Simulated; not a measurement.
Ionisation ladder of zinc, from Zn I to Zn III. Each ion is in the ground configuration listed by NIST, and IE = E(next ion) - E(this ion). All-electron calculation, non-relativistic Kohn-Sham, LDA (Slater exchange, Perdew-Wang correlation), spin-polarised, spherical densities, point nucleus; open shells are filled with parallel spins first. Program: a radial shooting solver on a logarithmic mesh with Libxc functionals.

| species | configuration | E (hartree) | IE, Delta-SCF (eV) | -e(HOMO) (eV) | HOMO | IE, NIST (eV) | kind | error (eV) |
|---|---|---|---|---|---|---|---|---|
| Zn I | [Ar] 3d10 4s2 | -1776.56148 | 9.692 | 6.061 | 4s | 9.394 | exp. | +0.298 |
| Zn II | [Ar] 3d10 4s1 | -1776.20531 | 18.659 | 14.486 | 4s up | 17.964 | exp. | +0.694 |
| Zn III | [Ar] 3d10 | -1775.51962 | 40.901 | 31.449 | 3d | 39.723 | exp. | +1.178 |

Reference values: NIST Atomic Spectra Database (measured). The ionisation energy per charge of the ion left behind rises most, in proportion, at Zn III ([Ar] 3d10), from 9.329 to 13.634 eV. Against the entries that are not theoretical the mean signed error is +3.3 % and the largest +3.9 %. Open shells are spherical and high-spin; term and fine-structure splittings are not resolved.

Cost: 4 timed runs behind this took 0.12 to 3 s of wall time each, on one thread (processor not recorded).
